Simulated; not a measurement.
Input (RI-MP2/def2-QZVPP):
A basis named .json is the Basis Set Exchange file of that set.

Input:
```yaml
crystal:
  periodic: [false, false, false]
  atoms:
    - {symbol: Ge, position_ang: [0.00040522, -0.00202303, 0.78345312]}
    - {symbol: Cl, position_ang: [1.18921371, 1.36574987, -0.73446121]}
    - {symbol: Cl, position_ang: [-1.18997648, -1.36194181, -0.74027408]}
basis:
  gaussian:
    orbitals: def2-QZVPP.json
    fitting: {mean_field: def2-universal-jkfit, correlation: def2-QZVPP-RIFIT.json}
total_charge: -1
magnetization: {spin_polarized: true, initial_magnetization: 1}
correlation: {method: mp2, electrons: outside_noble_gas}
```

End of the output:

```
integrals: 0.27 GiB planned
522 factors; integrals over basis functions are off by at most 1.5e0 eV
632 factors; integrals over basis functions are off by at most 7.3e0 eV
mean field: 0.94 GiB planned
mean field evaluation 1: about -81486.1326 eV, gradient 1.1e1 eV
mean field evaluation 2: about -81486.7877 eV, gradient 6.4e0 eV
mean field evaluation 4: about -81486.9790 eV, gradient 9.1e-1 eV
mean field evaluation 8: about -81486.9936 eV, gradient 2.4e-6 eV
mean field -81486.99355288 eV, -2994.5917792001 hartree, gradient 2.4e-6 eV, S^2 0.772627; 0 other end points of the search recorded, 0 dependent functions left out
24 core orbitals not correlated
reference -81486.99355288 eV, -2994.5917792001 hartree; 10, 9 occupied and 195, 196 virtual orbitals, 632 factors
second order -14.08732744 eV of doubles, -0.00000000 eV of singles
Total energy: -81501.08088031 eV, -2995.1094789348 hartree
```
